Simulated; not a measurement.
Program: an electronic-structure code.

The input (input.yaml):

```yaml
crystal:
  periodic: [false, false, false]
  atoms:
    - { symbol: F, position_ang: [-1.575865, -0.330079, 0.85956] }
    - { symbol: C, position_ang: [-0.285676, -0.255465, 1.281069] }
    - { symbol: Br, position_ang: [-0.018322, 1.604683, 1.995106] }
    - { symbol: O, position_ang: [0.565893, -0.535557, 0.291431] }
    - { symbol: Si, position_ang: [0.401133, -0.000226, -1.32303] }
    - { symbol: H, position_ang: [-0.137662, -0.915098, 2.147572] }
    - { symbol: H, position_ang: [-0.091123, 1.401717, -1.341258] }
    - { symbol: H, position_ang: [-0.538244, -0.901158, -2.042407] }
    - { symbol: H, position_ang: [1.768366, -0.115114, -1.885043] }
basis:
  gaussian: { orbitals: def2-SVP }
hamiltonian:
  xc: r2scan
  dispersion: d4
neb:
  order_check: false
  images: 9
  f_tol: 0.05
  max_iterations: 8
  initial_path: linear
  final_atoms:
    - { symbol: F, position_ang: [-0.83224061, 1.30648743, 0.92201911] }
    - { symbol: C, position_ang: [-0.14205723, 0.16139848, 0.94537219] }
    - { symbol: Br, position_ang: [0.79353624, 0.02921045, 2.66598212] }
    - { symbol: O, position_ang: [0.783166, 0.12736105, -0.09262901] }
    - { symbol: Si, position_ang: [0.2072509, -0.35623753, -2.05364834] }
    - { symbol: H, position_ang: [-0.79980567, -0.70973016, 0.82278147] }
    - { symbol: H, position_ang: [-1.15473858, 0.27094639, -1.7375113] }
    - { symbol: H, position_ang: [-0.21097012, -1.7141815, -1.480976] }
    - { symbol: H, position_ang: [1.44435906, 0.83844839, -0.00839025] }
  relax_end_points: true
```

Run as:

```bash
$ dft run input.yaml --threads 2 --pin off --max-ram 3072MiB --backend cpu --events-out ev --progress --plain --runs-dir out
```

Q: What does the program answer?

A: The program refused the input.

```
Error: invalid value for `basis.gaussian`: such a run doesn't read neb.relax_end_points; remove what it names
```

Time and hardware: the r2SCAN-D4/def2-SVP path search behind this (9 atoms in its input) lasted 0.03 s of wall time on 2 threads of Arm Neoverse V1. The host was shared, and the program was a development build.
